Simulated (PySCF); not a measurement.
[Pb(CH3)3]+ at several levels of theory

Computed with PySCF 2.14.0 (density fitting, no spin-orbit coupling) at the geometry relaxed with PBE0:

```xyz
13
[Pb(CH3)3]+ (singlet)
Pb    0.0006    0.0005    0.0003
C     2.2158   -0.0124   -0.0143
H     2.5340    0.3672   -0.9970
H     2.5643    0.6679    0.7754
H     2.5760   -1.0358    0.1459
C    -1.0965    1.9250    0.0221
H    -1.6763    1.9820   -0.9108
H    -1.7814    1.9083    0.8819
H    -0.3808    2.7526    0.0954
C    -1.1178   -1.9126   -0.0073
H    -0.6553   -2.5753   -0.7517
H    -1.0102   -2.3501    0.9968
H    -2.1724   -1.7173   -0.2367
```

| level | basis | state | HOMO (eV) | gap (eV) | charge on Pb1 (e) | dipole about the centre of mass (D) | largest force component (eV/Å) |
| --- | --- | --- | --- | --- | --- | --- | --- |
| PBE0 | Pb def2-SVP with ECP60, C def2-SVP, H def2-SVP | singlet | -13.00 | 5.71 | 0.80 | 0.01 | 0.01 |
| TPSS | the same | singlet | -11.92 | 3.97 | 0.75 | 0.01 | 0.35 |
| PBE0 | Pb def2-TZVP with ECP60, C def2-TZVP, H def2-TZVP | singlet | -12.91 | 5.66 | 0.87 | 0.01 | 0.32 |

Charges are Mulliken's, which hang on the basis. The relaxation used the grid (50, 194), these runs (75, 302) or, all-electron (x2c bases, spin-free X2C Hamiltonian), (99, 590).

Problem. What does B3LYP with Pb def2-SVP with ECP60, C def2-SVP, H def2-SVP give here?

Solution. state singlet, HOMO (eV) -12.74, gap (eV) 5.16, charge on Pb1 (e) 0.74, dipole about the centre of mass (D) 0.01, largest force component (eV/Å) 0.33. Time: 5 s on 2 threads of Arm Neoverse V2, with other jobs on the host, from an already converged density.

In the first row's basis the gap widens with exact exchange: 4.0 eV for TPSS (none); 5.2 to 5.7 eV for B3LYP, PBE0 (a fixed share).

A frequency check found unstable modes (1, the lowest at -16 cm⁻¹), so the relaxed geometry is a saddle point, or these are noise.
